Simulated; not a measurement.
Species: U. Configuration: [Rn] 5f3 6d1 7s2.

Calculated with a radial shooting solver on a logarithmic mesh with Libxc functionals: non-relativistic Kohn-Sham, PBE, spin-unpolarised, spherical densities, point nucleus; relativity is left out, which matters for an element this heavy.

Energy parts (hartree):
| part | energy |
|---|---|
| total | -25668.4117 |
| kinetic | 25663.2258 |
| electron-nucleus | -60888.4057 |
| Hartree | 9991.8629 |
| exchange-correlation | -435.0946 |

Orbitals (lengths in bohr, moments of r in powers of bohr):
| orbital | occ. | eigenvalue (hartree) | <r^2> |
|---|---|---|---|
| 1s | 2 | -3691.563 | 0.0003609 |
| 2s | 2 | -640.0728 | 0.005542 |
| 2p | 6 | -619.2405 | 0.004069 |
| 3s | 2 | -161.1833 | 0.03341 |
| 3p | 6 | -151.0002 | 0.03048 |
| 3d | 10 | -131.9792 | 0.02306 |
| 4s | 2 | -40.57786 | 0.1503 |
| 4p | 6 | -35.88226 | 0.1509 |
| 4d | 10 | -27.13127 | 0.1500 |
| 4f | 14 | -15.01714 | 0.1419 |
| 5s | 2 | -8.83492 | 0.6384 |
| 5p | 6 | -7.02399 | 0.6978 |
| 5d | 10 | -3.86646 | 0.8767 |
| 6s | 2 | -1.32082 | 3.182 |
| 6p | 6 | -0.81870 | 4.060 |
| 5f | 3 | -0.36127 | 2.072 |
| 6d | 1 | -0.13828 | 10.44 |
| 7s | 2 | -0.12621 | 24.80 |

The highest occupied level is 7s at -3.434 eV. The electron density at the nucleus is 5.621e+05 e/bohr^3. Virial ratio -V/T = 2.00020. The density falls to 0.001 e/bohr^3 at r = 5.60 bohr. Summed over all electrons, <r^2> = 116.4 bohr^2, which gives a Langevin (diamagnetic) susceptibility term of -92.2 x 10^-6 cm^3/mol.

Run time: the run behind this took 0.2 s of wall time on one thread (processor not recorded).
